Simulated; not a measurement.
System: MgCl₂, charge 1, doublet. MgCl2+ (parent SMILES [Cl][Mg][Cl], doublet).
B3LYP-D3(BJ)/def2-TZVP minimum from the program:
```xyz
3

Mg     0.0000     0.0000     0.0000
Cl     0.0000     0.0000     2.2467
Cl     0.0000     0.0000    -2.2467
```
Charge +1, spin multiplicity 2.

Total energies in def2-TZVPP, 15 correlated electrons, 15 frozen orbitals. UHF or UKS for unpaired electrons; spin-orbit terms are left out. Cores are frozen in correlated methods. No relativity. The spin of Cl2Mg+ (parent SMILES [Cl][Mg][Cl], doublet) was assumed, and the state is the lowest solution found for it. This UHF reference appears to break the symmetry of the linear ion, with the hole mostly on one Cl. The largest single-excitation amplitude grows from 0.07 in CCSD to 0.37 in CCSDT, which turns the orbitals strongly, so the differences from CCSDT(Q) partly reflect the reference and not only the missing correlation.

```json
[
 {"method": "HF", "program": "unnamed code", "energy (Eh)": "-1118.41048", "minus CCSDT(Q) (mEh)": "422.72"},
 {"method": "MP2", "program": "unnamed code", "energy (Eh)": "-1118.77463", "minus CCSDT(Q) (mEh)": "58.57"},
 {"method": "CCSD", "program": "unnamed code", "energy (Eh)": "-1118.81467", "minus CCSDT(Q) (mEh)": "18.53"},
 {"method": "CCSD(T)", "program": "unnamed code", "energy (Eh)": "-1118.82993", "minus CCSDT(Q) (mEh)": "3.27"},
 {"method": "CCSDT(Q)", "program": "unnamed code", "energy (Eh)": "-1118.83320", "minus CCSDT(Q) (mEh)": "0.00"}
]
```

Rough core times of the program's runs on a shared machine: CCSD(T) 4 min, CCSDT(Q) 80 min.
